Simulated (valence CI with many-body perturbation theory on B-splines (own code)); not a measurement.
Values are calculated unless marked as measured or tabulated.
**Cf⁹²⁺: what each term of the Hamiltonian does**

Method: valence CI with perturbative core correlation (CI+MBPT): four valence electrons over a frozen Dirac-Fock core [He], a basis of 11 s, 11 p, 9 d, 7 f, 5 g, 2 h, 1 i functions for each j, with the one-electron correlation potential Σ1, the two-electron term Σ2, the three-electron term Σ3, Breit, model QED; selected CI, second order for the rest (own B-spline code, finite nucleus).

The last digits are not significant, and no measured levels were compared; by estimate large intervals hold to a few tenths of a per cent, small ones and those within an open d or f shell to about a per cent. Among the levels kept, up to 340 cm⁻¹ of a level comes from second order outside the variational space, and about a tenth of that is noise between levels of different J, which matters for small intervals.

Each rung adds one term. CI alone is the Dirac-Coulomb CI over the frozen core; QED comes last and gives the full result, which names the levels. Energies are above (2s^2 2p1/2^2) J=0 on the same rung, in eV.

Levels are named by their leading jj configuration (3d3/2^4 stands for four electrons in 3d with j = 3/2), which in mixed levels can hold well under half, so a name can repeat and another be missing. Letters in brackets count levels of one name in rising energy.

| Level | CI alone |
| --- | --- |
| (2s^2 2p1/2 2p3/2) J=1 | 5551 |
| (2s^2 2p1/2 2p3/2) J=2 | 5586 |
| (2s 2p1/2^2 2p3/2) J=2 | 6055 |
| (2s 2p1/2^2 2p3/2) J=1 | 6178 |
| (2s^2 2p3/2^2) J=2 | 11184 |
| (2s^2 2p3/2^2) J=0 | 11259 |
| (2s 2p1/2 2p3/2^2) J=2 [a] | 11566 |
| (2s 2p1/2 2p3/2^2) J=3 | 11644 |
| (2s 2p1/2 2p3/2^2) J=0 | 11705 |
| (2s 2p1/2 2p3/2^2) J=1 [a] | 11753 |
| (2s 2p1/2 2p3/2^2) J=2 [b] | 11774 |
| (2s 2p1/2 2p3/2^2) J=1 [b] | 11763 |
| (2p1/2^2 2p3/2^2) J=2 | 12283 |
| (2p1/2^2 2p3/2^2) J=0 | 12359 |
| (2s 2p3/2^3) J=2 | 17282 |
| (2s 2p3/2^3) J=1 | 17405 |

(1) What do these energies become with core correlation, Breit and QED?

(2) How does the ionisation energy move along the ladder, and which term matters most?

Results:

(1) (2s^2 2p1/2 2p3/2) J=1 5479 (-72.0); (2s^2 2p1/2 2p3/2) J=2 5494 (-91.8); (2s 2p1/2^2 2p3/2) J=2 5972 (-83.0); (2s 2p1/2^2 2p3/2) J=1 6104 (-73.6); (2s^2 2p3/2^2) J=2 11038 (-145.8); (2s^2 2p3/2^2) J=0 11135 (-123.6); (2s 2p1/2 2p3/2^2) J=2 [a] 11419 (-146.7); (2s 2p1/2 2p3/2^2) J=3 11464 (-179.9); (2s 2p1/2 2p3/2^2) J=0 11577 (-127.8); (2s 2p1/2 2p3/2^2) J=1 [a] 11610 (-143.7); (2s 2p1/2 2p3/2^2) J=2 [b] 11612 (-161.6); (2s 2p1/2 2p3/2^2) J=1 [b] 11620 (-143.1); (2p1/2^2 2p3/2^2) J=2 12133 (-150.3); (2p1/2^2 2p3/2^2) J=0 12231 (-127.9); (2s 2p3/2^3) J=2 17070 (-212.0); (2s 2p3/2^3) J=1 17202 (-202.9).

(2) CI alone 36591, + Σ1 36592, + Σ2 36592, + Σ3 36592, + Breit 36476, + QED 36468 eV. The largest step is Breit, -116 eV. NIST lists 36500 ± 400 eV (theoretical).

The run behind this needed 3.3 min (wall time) on one thread of Arm Neoverse V1. The host was shared, so the time is rough.
